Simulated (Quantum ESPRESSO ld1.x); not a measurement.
Values are calculated unless marked as measured or tabulated.
Species: Fr IV. Configuration: [Hg] 6p4 (the NIST ground configuration).

Level of theory: Dirac Kohn-Sham, PW86 exchange with PBE correlation, spin-unpolarised, spherical densities, point nucleus; open shells fill j = l - 1/2 first (ld1.x of Quantum ESPRESSO 7.5).

Energy parts (eV):
part                    energy
total                  -661974
kinetic                 789984
electron-nucleus      -1688737
Hartree                 248548
exchange-correlation    -11769

Orbitals (lengths in bohr, moments of r in powers of bohr):
orbital,occ.,eigenvalue (eV),<r>
1s1/2,2,-101251,0.01478
2s1/2,2,-18523.5,0.06143
2p1/2,2,-17822.1,0.05011
2p3/2,4,-14911.8,0.05967
3s1/2,2,-4589.43,0.1597
3p1/2,2,-4272.53,0.1506
3p3/2,4,-3612.06,0.1679
3d3/2,4,-3103.02,0.1453
3d5/2,6,-2965.55,0.1505
4s1/2,2,-1131.67,0.3498
4p1/2,2,-991.556,0.3495
4p3/2,4,-824.708,0.3847
4d3/2,4,-599.510,0.3849
4d5/2,6,-568.483,0.3958
4f5/2,6,-274.511,0.3944
4f7/2,8,-266.899,0.4001
5s1/2,2,-247.900,0.7509
5p1/2,2,-196.663,0.7898
5p3/2,4,-161.124,0.8714
5d3/2,4,-87.3058,1.013
5d5/2,6,-82.3418,1.045
6s1/2,2,-53.8375,1.717
6p1/2,2,-40.3259,1.939
6p3/2,2,-34.9624,2.150

The highest occupied level is 6p3/2 at -34.962 eV. The density falls to 0.001 e/bohr^3 at r = 3.75 bohr. Summed over all electrons, <r^2> = 49.70 bohr^2, which gives a Langevin (diamagnetic) susceptibility term of -39.4 x 10^-6 cm^3/mol.

The calculation behind this took 1.4 s on one thread (processor not recorded).
